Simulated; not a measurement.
The meitnerium ion Mt0.4+, configuration [Hg] 5f14 6p(up 3, down 2.6) 6d7 7s2 (fractional occupations, a model configuration). All-electron calculation, scalar-relativistic Kohn-Sham, BLYP, spin-polarised, spherical densities, finite nucleus; open shells are filled with parallel spins first (spin-orbit coupling, left out, can overturn this in heavy ions); Fermi nuclear charge, rms radius 6.02 fm (estimated from 0.836 A^(1/3) + 0.57 fm). Program: a radial shooting solver on a logarithmic mesh with Libxc functionals.

Unscreened Slater integrals over Kohn-Sham orbitals (cm^-1). They are taken over the spin-up orbitals.

\begin{tabular}{lr}
integral & value \\ \hline
F0(6d,6d) & 104650 \\
F2(6d,6d) & 54867 \\
F4(6d,6d) & 36409 \\
F0(6d,7s) & 86051 \\
G2(6d,7s) & 31198 \\
F0(6d,5f) & 132560 \\
F2(6d,5f) & 38156 \\
F4(6d,5f) & 18802 \\
G1(6d,5f) & 13619 \\
G3(6d,5f) & 11910 \\
G5(6d,5f) & 9508.1 \\
F0(7s,7s) & 76590 \\
F0(7s,5f) & 98131 \\
G3(7s,5f) & 4144.4 \\
F0(5f,5f) & 255580 \\
F2(5f,5f) & 129760 \\
F4(5f,5f) & 86244 \\
F6(5f,5f) & 63975 \\
\end{tabular}

Derived for the open shells (J is the average intra-shell exchange parameter used in DFT+U). 6d: Racah B = F2/49 - 5 F4/441 = 706.9 cm^-1, C = 35 F4/441 = 2890 cm^-1, C/B = 4.09, F4/F2 = 0.664, J = (F2 + F4)/14 = 6520 cm^-1.

The calculation behind this took 0.29 s (wall time) on one thread (processor not recorded).
